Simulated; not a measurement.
Neutral titanium, configuration [Ar] 3d2 4s2.

Calculated with a radial shooting solver on a logarithmic mesh with Libxc functionals: non-relativistic Kohn-Sham, TPSS, spin-unpolarised, spherical densities, point nucleus; meta-GGA in the generalised Kohn-Sham scheme.

Energy parts (eV):
| part | energy |
|---|---|
| total | -23111.270 |
| kinetic | 23090.108 |
| electron-nucleus | -54728.587 |
| Hartree | 9667.674 |
| exchange-correlation | -1140.467 |

Orbitals (lengths in bohr, moments of r in powers of bohr; r(90%) holds 90 % of the orbital's charge):
1s: occ. 2; eigenvalue (eV) -4848.643; r(90%) 0.125
2s: occ. 2; eigenvalue (eV) -533.5269; r(90%) 0.508
2p: occ. 6; eigenvalue (eV) -444.5142; r(90%) 0.478
3s: occ. 2; eigenvalue (eV) -62.6995; r(90%) 1.52
3p: occ. 6; eigenvalue (eV) -39.2000; r(90%) 1.68
3d: occ. 2; eigenvalue (eV) -4.3015; r(90%) 2.89
4s: occ. 2; eigenvalue (eV) -4.4369; r(90%) 5.33
4p: occ. 0; eigenvalue (eV) -1.4430; r(90%) 7.57

The highest occupied level is 3d at -4.302 eV. The density falls to 0.001 e/bohr^3 at r = 4.87 bohr. Virial ratio -V/T = 2.00092. Summed over all electrons, <r^2> = 47.64 bohr^2, which gives a Langevin (diamagnetic) susceptibility term of -37.7 x 10^-6 cm^3/mol. The electron density at the nucleus is 7141 e/bohr^3. For comparison, the ionisation energy in NIST's Atomic Spectra Database is 6.828 eV (measured). In exact Kohn-Sham theory the highest level is minus the ionisation energy, but local and semilocal functionals leave it too shallow, through self-interaction and a potential that decays too fast; potentials with the right tail come closer.

Beside tabulated values, note that spin-unpolarised runs miss the spin-polarisation part of the exchange energy of open shells.

Time and hardware: the run behind this took 0.13 s on one thread (processor not recorded).
